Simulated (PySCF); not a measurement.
PySCF input (BP86/def2-TZVPD):

```python
from pyscf import gto, scf, dft

mol = gto.M(
    atom='''
    N    -0.00000000   -0.00000000   -1.26217169
    C    -0.00000000   -0.00000000   -0.04055002
    O     0.00000000    0.00000000    1.13481274
    ''',
    basis='def2-tzvpd',
    charge=0,
    spin=1,
    symmetry='C2v',
    verbose=4,
)

mf = dft.UKS(mol, xc='bp86').density_fit(auxbasis='def2-universal-jkfit')
mf.grids.level = 3
mf.conv_tol = 1e-9
mf.max_cycle = 100
mf.max_memory = 1500
mf.kernel()
if not mf.converged:
    mf = mf.newton()
    mf.kernel(mf.make_rdm1())
mf.analyze()
```

Part of the output, from the last SCF cycle to partway through the alpha orbital energies:

```
Extra cycle  E= -168.079087599786  delta_E= 3.69e-12  |g|= 4.41e-06  |ddm|= 5.23e-06
converged SCF energy = -168.079087599786  <S^2> = 0.75558834  2S+1 = 2.0055806
**** SCF Summaries ****
Total Energy =                        -168.079087599785822
Nuclear Repulsion Energy =              52.167175065575947
One-electron Energy =                 -331.140753190416319
Two-electron Energy =                  110.894490525054550
Two-electron Coulomb Energy =          131.713078471830670
DFT Exchange-Correlation Energy =      -20.818587946776113
HOMO-LUMO gap [eV] =                     0.436667202998412
Wave-function symmetry = B2
alpha occupancy for each irrep:     A1   A2   B1   B2
                                     7    0    2    2
beta  occupancy for each irrep:     A1   A2   B1   B2
                                     7    0    2    1
**** MO energy ****
alpha MO #1 (A1 #1), energy= -18.8854555420028 occ= 1
alpha MO #2 (A1 #2), energy= -14.0780542684609 occ= 1
alpha MO #3 (A1 #3), energy= -10.0472669474947 occ= 1
alpha MO #4 (A1 #4), energy= -1.077118346373 occ= 1
alpha MO #5 (A1 #5), energy= -0.888829434396232 occ= 1
alpha MO #6 (A1 #6), energy= -0.514218191359102 occ= 1
alpha MO #7 (B2 #1), energy= -0.47533448276386 occ= 1
alpha MO #8 (B1 #1), energy= -0.452597747279541 occ= 1
alpha MO #9 (A1 #7), energy= -0.390825307413383 occ= 1
alpha MO #10 (B2 #2), energy= -0.333886893716597 occ= 1
alpha MO #11 (B1 #2), energy= -0.297413101688092 occ= 1
alpha MO #12 (B2 #3), energy= -0.0280350400452749 occ= 0
alpha MO #13 (A1 #8), energy= -0.021745539080591 occ= 0
alpha MO #14 (B1 #3), energy= -0.00587476732692727 occ= 0
alpha MO #15 (B2 #4), energy= 0.0555591208072519 occ= 0
alpha MO #16 (A1 #9), energy= 0.0557109633483464 occ= 0
alpha MO #17 (B1 #4), energy= 0.0583307319193982 occ= 0
alpha MO #18 (A1 #10), energy= 0.102036421163134 occ= 0
alpha MO #19 (A1 #11), energy= 0.11173465163153 occ= 0
alpha MO #20 (A2 #1), energy= 0.169053651720749 occ= 0
alpha MO #21 (A1 #12), energy= 0.169213532077105 occ= 0
alpha MO #22 (B2 #5), energy= 0.173530643589447 occ= 0
alpha MO #23 (B1 #5), energy= 0.179298691233905 occ= 0
alpha MO #24 (A1 #13), energy= 0.214327141283611 occ= 0
alpha MO #25 (A1 #14), energy= 0.262506905429799 occ= 0
alpha MO #26 (B2 #6), energy= 0.292923058200116 occ= 0
alpha MO #27 (B1 #6), energy= 0.297384138679844 occ= 0
alpha MO #28 (A1 #15), energy= 0.318751128175776 occ= 0
alpha MO #29 (A2 #2), energy= 0.34933175125936 occ= 0
alpha MO #30 (A1 #16), energy= 0.349768830015474 occ= 0
alpha MO #31 (B2 #7), energy= 0.395094193210564 occ= 0
alpha MO #32 (B1 #7), energy= 0.401567568973677 occ= 0
alpha MO #33 (A1 #17), energy= 0.435483427769601 occ= 0
alpha MO #34 (A1 #18), energy= 0.460874934666037 occ= 0
alpha MO #35 (B2 #8), energy= 0.484072930889699 occ= 0
alpha MO #36 (A2 #3), energy= 0.48639903850618 occ= 0
alpha MO #37 (A1 #19), energy= 0.486598677762888 occ= 0
alpha MO #38 (B1 #8), energy= 0.489454964729775 occ= 0
alpha MO #39 (A1 #20), energy= 0.607200686856856 occ= 0
alpha MO #40 (A1 #21), energy= 0.63086886840766 occ= 0
alpha MO #41 (B2 #9), energy= 0.630937603322465 occ= 0
alpha MO #42 (B1 #9), energy= 0.647022250970167 occ= 0
alpha MO #43 (A1 #22), energy= 0.748910540840379 occ= 0
alpha MO #44 (A2 #4), energy= 0.760924322742313 occ= 0
alpha MO #45 (A1 #23), energy= 0.761173960871463 occ= 0
alpha MO #46 (A1 #24), energy= 0.785994207536728 occ= 0
alpha MO #47 (B2 #10), energy= 0.814646076821208 occ= 0
alpha MO #48 (B1 #10), energy= 0.824485081257809 occ= 0
alpha MO #49 (A1 #25), energy= 0.885980059387673 occ= 0
alpha MO #50 (B2 #11), energy= 1.01310901996622 occ= 0
alpha MO #51 (B1 #11), energy= 1.03197705266785 occ= 0
alpha MO #52 (A1 #26), energy= 1.06648738070277 occ= 0
alpha MO #53 (A2 #5), energy= 1.23727589530275 occ= 0
alpha MO #54 (A1 #27), energy= 1.23762703372631 occ= 0
alpha MO #55 (B2 #12), energy= 1.49665898062755 occ= 0
alpha MO #56 (B1 #12), energy= 1.50525826431807 occ= 0
alpha MO #57 (A1 #28), energy= 1.52692307848305 occ= 0
alpha MO #58 (B2 #13), energy= 1.53303570091567 occ= 0
alpha MO #59 (B1 #13), energy= 1.55332244206385 occ= 0
alpha MO #60 (A1 #29), energy= 1.64036591738359 occ= 0
alpha MO #61 (A2 #6), energy= 1.64040975492797 occ= 0
alpha MO #62 (A1 #30), energy= 1.68619100516273 occ= 0
alpha MO #63 (A1 #31), energy= 1.78388577142884 occ= 0
alpha MO #64 (A1 #32), energy= 2.05970337690218 occ= 0
alpha MO #65 (B2 #14), energy= 2.06286344383103 occ= 0
alpha MO #66 (B1 #14), energy= 2.08423986434766 occ= 0
alpha MO #67 (A1 #33), energy= 2.29186866528831 occ= 0
alpha MO #68 (B2 #15), energy= 2.37993142101336 occ= 0
alpha MO #69 (A1 #34), energy= 2.38166601691004 occ= 0
alpha MO #70 (B1 #15), energy= 2.40755248458354 occ= 0
alpha MO #71 (B2 #16), energy= 2.49833993334938 occ= 0
alpha MO #72 (B1 #16), energy= 2.49834430906503 occ= 0
alpha MO #73 (A2 #7), energy= 2.71662378503076 occ= 0
alpha MO #74 (A1 #35), energy= 2.71667506929152 occ= 0
alpha MO #75 (B2 #17), energy= 2.76245221814694 occ= 0
alpha MO #76 (B1 #17), energy= 2.78009050599283 occ= 0
alpha MO #77 (A2 #8), energy= 2.90398200307491 occ= 0
alpha MO #78 (A1 #36), energy= 2.90402289841135 occ= 0
alpha MO #79 (B2 #18), energy= 2.97572442380934 occ= 0
alpha MO #80 (B1 #18), energy= 2.99840105340155 occ= 0
alpha MO #81 (A1 #37), energy= 3.10002659951601 occ= 0
alpha MO #82 (A1 #38), energy= 3.29585835347912 occ= 0
alpha MO #83 (A1 #39), energy= 3.4051013152203 occ= 0
alpha MO #84 (B2 #19), energy= 3.49940888533387 occ= 0
alpha MO #85 (B1 #19), energy= 3.51729087022454 occ= 0
alpha MO #86 (B1 #20), energy= 3.77441913948234 occ= 0
alpha MO #87 (B2 #20), energy= 3.77443395779157 occ= 0
alpha MO #88 (A1 #40), energy= 4.20115825056777 occ= 0
alpha MO #89 (A2 #9), energy= 4.20244761059702 occ= 0
alpha MO #90 (A1 #41), energy= 4.33381887013114 occ= 0
alpha MO #91 (A1 #42), energy= 4.50814710384744 occ= 0
alpha MO #92 (A2 #10), energy= 4.50972190552189 occ= 0
alpha MO #93 (A1 #43), energy= 4.55519665695711 occ= 0
alpha MO #94 (B2 #21), energy= 4.83412928953657 occ= 0
alpha MO #95 (B1 #21), energy= 4.86588360264143 occ= 0
alpha MO #96 (B2 #22), energy= 4.93878151585978 occ= 0
alpha MO #97 (B1 #22), energy= 4.93880284371348 occ= 0
alpha MO #98 (B2 #23), energy= 5.2102407103277 occ= 0
alpha MO #99 (B1 #23), energy= 5.23784503082529 occ= 0
alpha MO #100 (A1 #44), energy= 5.37805699997428 occ= 0
alpha MO #101 (A2 #11), energy= 5.44510732948603 occ= 0
alpha MO #102 (A1 #45), energy= 5.44629050785579 occ= 0
```
